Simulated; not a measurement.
Reactions of Br₂ClHOSi, SMILES `O[Si](Cl)(Br)Br`.

Gas-phase electronic energies from the program, PBE0-D4/def2-TZVP geometries. CCSD(T)/CBS adds triple-zeta CCSD(T) − MP2 to the extrapolated MP2 energy (def2 sets, frozen cores). This one scheme is used for every species, atoms too. DFT in def2-TZVPP. No spin–orbit coupling; open shells (•) take unrestricted orbitals. Spin–orbit coupling would lower the free atoms: clearly for Br. def2 core potentials past Kr. For Br, Ge, Sn outer-core shells are correlated without core-valence functions, so the limit isn't a true one: a few kJ/mol of doubt a bond, and 10 to 20 or more in all where bonds break to atoms. Scalar relativity is left out up to krypton. Each species was taken in one conformer, which may not be the lowest.

```csv
reaction,ωB97X-V (kcal/mol),CCSD(T)/CBS(def2) (kcal/mol)
`O[Si](Cl)(Br)Br` + `[SnH4]` → `O[SiH](Cl)Br` + `[Br][SnH3]`,-5.0,-5.6
`O[Si](Cl)(Br)Br` + CH₄ → `C[Si](O)(Cl)Br` + HBr,17.2,18.0
`O[Si](Cl)(Br)Br` + H₂ → `O[SiH](Cl)Br` + HBr,14.7,16.0
`O[Si](Cl)(Br)Br` + CH₃OH → `CO[Si](O)(Cl)Br` + HBr,-7.7,-7.0
`O[Si](Cl)(Br)Br` + H–F → `O[Si](F)(Br)Br` + HCl,-12.5,-11.3
`O[Si](Cl)(Br)Br` → Br• + `O[Si](Cl)Br`•,97.5,100.9
`O[Si](Cl)(Br)Br` + H–F → `O[Si](F)(Cl)Br` + HBr,-14.4,-12.5
`O[Si](Cl)(Br)Br` + NH₃ → `N[Si](O)(Cl)Br` + HBr,3.8,4.7
`O[Si](Cl)(Br)Br` + H₂O → `O[Si](O)(Br)Br` + HCl,-4.2,-3.4
`O[Si](Cl)(Br)Br` + `[CH3][GeH2][CH3]` → `C[Si](O)(Cl)Br` + `[CH3][GeH2][Br]`,-8.9,-7.4
```

Largest T1 diagnostic: 0.013, for `[SnH4]`.

Wall-clock times of runs on species here (2 to 11 atoms): PBE0-D4/def2-TZVPP single point (21 runs), 0.05 to 9 s each on 2 to 4 threads, plus one NVIDIA H100 GPU for one of the runs; PBE0-D4/def2-TZVP vibrational analysis (20 runs), 0.15 s to 5.1 min each on 2 to 4 threads, plus one NVIDIA H100 GPU for one of the runs. They ran on various AMD EPYC and Arm Neoverse processors (where recorded). Some hosts and some GPUs were shared with other jobs. The program was a development build.
